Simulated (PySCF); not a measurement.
Two species compared at the same levels of theory.

First species: C5HClF3N.
SMILES: `N#CC#C[C@@H](Cl)C(F)(F)F`

Second species: C3H12N2OSi.
Atom-mapped SMILES: `[CH3:1][CH2:2][NH:3][Si@@H:4]([OH:5])[NH:6][CH3:7]` (hydrogens: H8, H9, H10 on C1; H11, H12 on C2; H13 on N3; H14 on Si4; H15 on O5; H16 on N6; H17, H18, H19 on C7)

Levels: CAM-B3LYP/def2-SVPD for dipole moment, HOMO energy, LUMO energy, HOMO–LUMO gap, static isotropic polarisability and electronic spatial extent ⟨r²⟩ about the centre of nuclear charge; TDDFT CAM-B3LYP/def2-SVPD for lowest singlet excitation; TDA CAM-B3LYP/def2-SVPD for lowest triplet excitation (Tamm–Dancoff); GFN2-xTB for rotational constant A and rotational constant C. Geometries: GFN2-xTB. Each species is one conformer at its optimised geometry, gas phase, non-relativistic unless stated. Electronic properties by PySCF.

The conformers computed, where there is a choice (atom-mapped SMILES and torsion angles):
- `[N:1]#[C:2][C:3]#[C:4][C@@H:5]([Cl:6])[C:7]([F:8])([F:9])[F:10]`: C4–C5–C7–F8 60°
- `[CH3:1][CH2:2][NH:3][Si@@H:4]([OH:5])[NH:6][CH3:7]`: C1–C2–N3–Si4 -80°, C2–N3–Si4–O5 177°, N3–Si4–N6–C7 -173°, H–O5–Si4–N3 58°

```tsv
property	column X	column Y
dipole moment	3.06 D	1.71 D
HOMO energy	-10.52 eV	-8.04 eV
LUMO energy	-1.44 eV	1.17 eV
HOMO–LUMO gap	9.08 eV	9.21 eV
lowest singlet excitation	4.98 eV	6.11 eV
lowest triplet excitation (Tamm–Dancoff)	4.10 eV	5.88 eV
static isotropic polarisability	82.8 au	81.6 au
electronic spatial extent ⟨r²⟩ about the centre of nuclear charge	1921 bohr²	1248 bohr²
rotational constant A	1.778 GHz	3.449 GHz
rotational constant C	0.528 GHz	1.013 GHz
```

(1) Which column belongs to which species?

(2) How does each property change from the first species to the second?

Answers

(1) Column X is the first species and column Y the second. The first has 11 atoms and 82 electrons, the second 19 and 66.

(2) dipole moment -1.35 D; HOMO energy +2.48 eV; LUMO energy +2.61 eV; HOMO–LUMO gap +0.13 eV; lowest singlet excitation +1.13 eV; lowest triplet excitation (Tamm–Dancoff) +1.78 eV; static isotropic polarisability -1.2 au; electronic spatial extent ⟨r²⟩ about the centre of nuclear charge -673 bohr²; rotational constant A +1.671 GHz; rotational constant C +0.485 GHz.

On the first: The vertical singlet–triplet gap S1 − T1 is 0.88 eV (TDDFT singlet less Tamm–Dancoff triplet; S1: HOMO−1→LUMO, weight 0.79; T1: HOMO→LUMO, weight 0.62). S1 lies 4.10 eV below the HOMO–LUMO gap; its leading configuration is HOMO−1→LUMO, weight 0.79.

On the second: No computed singlet falls in the visible range (750 to 380 nm, 1.65 to 3.26 eV); S1 lies 2.85 eV above its blue end. The principal polarisabilities are 73.8, 77.6 and 93.5 au; their mean is the isotropic value.

Cost: of two timed runs behind this (TDDFT CAM-B3LYP/def2-SVPD; inputs of 11 to 19 atoms), the shorter needed 63 s of wall time and the longer 90 s, on one thread of Arm Neoverse V2 (where recorded). Some hosts were shared, so the times are rough.
